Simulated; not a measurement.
All-electron atom: the zinc ion Zn2+ in [Ar] 3d10 (the NIST ground configuration). All-electron calculation, scalar-relativistic Kohn-Sham, TASK exchange with Perdew-Wang LDA correlation, spin-polarised, spherical densities, finite nucleus; meta-GGA in the generalised Kohn-Sham scheme; Fermi nuclear charge, rms radius 3.9283 fm. Program: a radial shooting solver on a logarithmic mesh with Libxc functionals.

X-ray form factor f0, the Fourier transform of the density (f0(0) = 28):

| sin(theta)/lambda (1/angstrom) | f0 (electrons) |
|---|---|
| 0.05 | 27.730 |
| 0.1 | 26.952 |
| 0.15 | 25.757 |
| 0.2 | 24.265 |
| 0.25 | 22.599 |
| 0.3 | 20.866 |
| 0.4 | 17.508 |
| 0.5 | 14.591 |
| 0.6 | 12.243 |
| 0.8 | 9.114 |
| 1 | 7.424 |
| 1.25 | 6.266 |
| 1.5 | 5.461 |
| 2 | 4.049 |

Time and hardware: the run behind this took 0.1 s of wall time on one thread (processor not recorded).
